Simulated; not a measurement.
C$_{3}$H$_{5}$AsO (`[AsH2]/C=C1/CO1`) from Hartree–Fock to CCSD(T)

```tsv
atom	x (Å)	y (Å)	z (Å)
As1	0.524	0.367	-2.163
C2	-0.110	0.620	-0.349
C3	-0.035	-0.360	0.526
C4	-0.193	-1.007	1.793
O5	0.383	-1.634	0.601
H6	-0.691	1.004	-2.831
H7	1.293	1.683	-2.233
H8	-0.534	1.560	-0.021
H9	0.521	-0.825	2.591
H10	-1.159	-1.406	2.085
```

The species carries charge 0 and has multiplicity 1. Correlated methods include outer-core shells of As, which these sets cover unevenly. Scalar relativity is left out up to krypton. The geometry is a stationary point of PBE0-D4/def2-TZVP. Frozen core, restricted reference.

| basis | HF (Eh) | MP2 corr. | CCSD corr. | (T) | CCSD(T) total |
| --- | --- | --- | --- | --- | --- |
| def2-SVP | -2425.05292 | ? | -0.84855 | -0.02964 | ? |
| def2-TZVPP | ? | -0.98350 | ? | ? | ? |
| def2-QZVPP | -2425.60997 | -1.31450 | – | – | – |

Fill in the withheld values. (An estimate is asked.)

The program gave: def2-SVP MP2 corr.: -0.81419; def2-SVP CCSD(T) total: -2425.93111; def2-TZVPP HF (Eh): -2425.55629; def2-TZVPP CCSD corr.: -1.00810; def2-TZVPP (T): -0.04545; def2-TZVPP CCSD(T) total: -2426.60984.

Wall-clock times of runs on this molecule (10 atoms): PBE0-D4/def2-SVP single point, 1.3 s; PBE0-D4/def2-TZVPP single point, 3 s; PBE0-D4/def2-QZVPP single point, 9 s; MP2/def2-QZVPP single point, 25 s; PBE0-D4/def2-TZVP vibrational analysis, 2.6 min; CCSD(T)/def2-TZVPP single point, 3.4 min. They ran on 4 threads (processor not recorded). The program was a development build.
